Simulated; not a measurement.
Values are calculated unless marked as measured or tabulated.
Mo, 42 electrons, occupied as [Kr] 4d5 5s1 (the NIST ground configuration).

Code: a radial shooting solver on a logarithmic mesh with Libxc functionals. Model: scalar-relativistic Kohn-Sham, BLYP, spin-unpolarised, spherical densities, point nucleus.

Energy parts (eV):
| part | energy |
|---|---|
| total | -110183.043 |
| kinetic | 113613.830 |
| electron-nucleus | -265525.288 |
| Hartree | 45102.227 |
| exchange-correlation | -3373.812 |

Orbitals (lengths in bohr, moments of r in powers of bohr; r(max) is where P^2 peaks):
orbital  occ.  eigenvalue (eV)     <r^2>   <1/r>   r(max)
1s          2        -19826.44  0.001669   43.55  0.02287
2s          2        -2800.103   0.02785   9.805   0.1296
2p          6        -2503.530   0.02192   9.534   0.1035
3s          2        -476.2397    0.2109   3.365   0.3836
3p          6        -379.0835    0.2159   3.201   0.3771
3d         10        -220.9246    0.2076   2.968   0.3224
4s          2         -64.2444     1.389   1.233   0.9878
4p          6         -38.3486     1.758   1.088    1.070
4d          5          -3.6336     5.138  0.6905    1.385
5s          1          -4.0519     14.93  0.3564    2.937

The highest occupied level is 4d at -3.634 eV. The density falls to 0.001 e/bohr^3 at r = 4.72 bohr. Summed over all electrons, <r^2> = 57.93 bohr^2, which gives a Langevin (diamagnetic) susceptibility term of -45.9 x 10^-6 cm^3/mol.

Cost: the run behind this took 0.13 s of wall time on one thread (processor not recorded).
